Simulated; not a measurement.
Reactions of CH$_{7}$BrSi$_{2}$ (`[SiH3]C[SiH2]Br`).

Calculated with an electronic-structure code (gas phase, PBE0-D4/def2-TZVP geometries, no zero-point term in ΔE). CCSD(T)/CBS is the MP2 limit (def2-TZVPP, def2-QZVPP) plus CCSD(T) − MP2 in def2-TZVPP, frozen cores. This one scheme is used for every species. DFT in def2-TZVPP. Elements past krypton have def2 core potentials. For As, Br, I, In outer-core shells are correlated without core-valence functions, which leaves a few kJ/mol of doubt a bond. Scalar relativity is left out up to krypton. One conformer a species, not always the lowest.

| reaction | PBE0-D4 (kJ/mol) | ωB97M-V (kJ/mol) | r2SCAN-D4 (kJ/mol) |
| --- | --- | --- | --- |
| `[SiH3]C[SiH2]Br` + `BC[SiH2]S` → `BC[SiH2]S[SiH3]` + `C[SiH2]Br` | -64 | -61 | -64 |
| `[SiH3]C[SiH2]Br` + `BrCBr` → `Br[SiH2]Br` + `[SiH3]CCBr` | -108 | -107 | -108 |
| `[SiH3]C[SiH2]Br` + `O[Si]F` → `F[Si]O[SiH3]` + `C[SiH2]Br` | -86 | -93 | -93 |
| `[SiH3]C[SiH2]Br` + HI → `[SiH3]C[SiH2]I` + HBr | 6 | 10 | 9 |
| `[SiH3]C[SiH2]Br` + `C[O][In]([CH3])[NH2]` → `CO[SiH2]C[SiH3]` + `[CH3][In]([NH2])[Br]` | -116 | -119 | -117 |
| `[SiH3]C[SiH2]Br` + `BO` → `BOC[SiH2]Br` + SiH₄ | 112 | 110 | 111 |
| `[SiH3]C[SiH2]Br` + `[SiH3][AsH2]` → `[SiH3]C[AsH][SiH3]` + `[SiH3]Br` | 47 | 47 | 49 |

Question: Give the CCSD(T)/CBS values in the same order. (Estimate.)

Answer: the program gave: -60, -109, -94, 6, -113, 113, 44 kJ/mol.

Largest T1 diagnostic: 0.015, for `O[Si]F`.

Wall-clock times of runs on species here: PBE0-D4/def2-TZVP vibrational analysis (15 runs), 3.5 s to 3.4 min each. They ran on 2 to 4 threads of various AMD EPYC, Arm Neoverse and Intel Xeon processors (where recorded), plus one NVIDIA H100 GPU for one of the runs. Some shared hosts and GPUs; development build.
